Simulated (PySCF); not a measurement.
## Substituent chemical shifts

Parent skeleton `[Cl:1][CH2:2][CH:3]([Cl:4])[CH:5]1[CH2:6][SiH2:7]1`; one hydrogen on atom 2 is replaced by X. Hydrogens on one atom are averaged.

[PySCF 2.14.0 with density-fitted response routines: shieldings: GIAO PBE0/pcSseg-1; geometry: GFN2-xTB; in vacuum; one conformer; relativity neglected]

Shifts are taken against calculated references (same method and geometry level): $^{35}$Cl against HCl; $^{13}$C and $^{29}$Si and $^{1}$H against TMS.

Parent (X = H): Cl1 119.4, C2 55.7, C3 76.3, Cl4 215.7, C5 16.3, C6 0.8, Si7 -129.6, H(C2) 3.83, H(C3) 3.48 ppm. Effects are Δδ = δ(X) − δ(H), positive for deshielding.

Problem. Give Δδ (ppm) for X = CH2OH, vinyl, propynyl, CH2Cl, CHF2, CH2SiH3, CH3, ethynyl, C(S)CH3.

Solution. 
```csv
X,SMILES,Cl1,C2,C3,Cl4,C5,C6,Si7,H(C2),H(C3)
CH2OH,OC[C@@H](Cl)[C@H](Cl)[C@H]1C[SiH2]1,-28.8,+24.8,-0.3,-43.9,+4.1,+3.0,-9.9,+0.39,-0.17
vinyl,C=C[C@@H](Cl)[C@@H](Cl)[C@@H]1C[SiH2]1,+42.3,+21.4,+3.2,+15.1,-3.5,+1.0,-0.5,+0.76,+0.15
propynyl,CC#C[C@@H](Cl)[C@H](Cl)[C@H]1C[SiH2]1,+133.2,+4.6,+2.5,+10.3,-3.5,-0.6,+1.2,+1.09,+0.07
CH2Cl,ClC[C@@H](Cl)[C@H](Cl)[C@H]1C[SiH2]1,+23.4,+16.9,-1.5,-61.2,+3.4,+3.0,-8.7,+0.23,+0.50
CHF2,FC(F)[C@@H](Cl)[C@@H](Cl)[C@H]1C[SiH2]1,-22.4,+19.1,-5.7,+32.3,-1.8,+5.9,-17.0,+0.72,+0.38
CH2SiH3,[SiH3]C[C@@H](Cl)[C@H](Cl)[C@@H]1C[SiH2]1,+58.4,+17.0,-0.2,-43.5,+3.2,+3.6,-14.6,+0.56,-0.32
CH3,C[C@@H](Cl)[C@H](Cl)[C@H]1C[SiH2]1,+83.2,+11.1,+3.4,-4.5,-5.5,-0.2,+0.8,+0.43,+0.25
ethynyl,C#C[C@@H](Cl)[C@H](Cl)[C@@H]1C[SiH2]1,+114.1,+3.7,-2.2,+43.8,+0.7,+9.8,-19.4,+1.18,+0.02
C(S)CH3,CC(=S)[C@@H](Cl)[C@H](Cl)[C@@H]1C[SiH2]1,+12.1,+27.1,+5.2,-34.1,+3.6,+3.4,-9.7,+1.47,+0.05
```

Problem. Which position responds most, and to which substituents?

Solution. Cl1: from -28.8 ppm with CH2OH to +133.2 ppm with propynyl.

Timing: 10 timed runs behind this (PBE0/pcSseg-1 NMR shielding; inputs of 15 to 21 atoms) took 62 s to 2.2 min of wall time each (median 99 s), on one thread of Arm Neoverse N1. The hosts were shared with other jobs, which can slow a run.
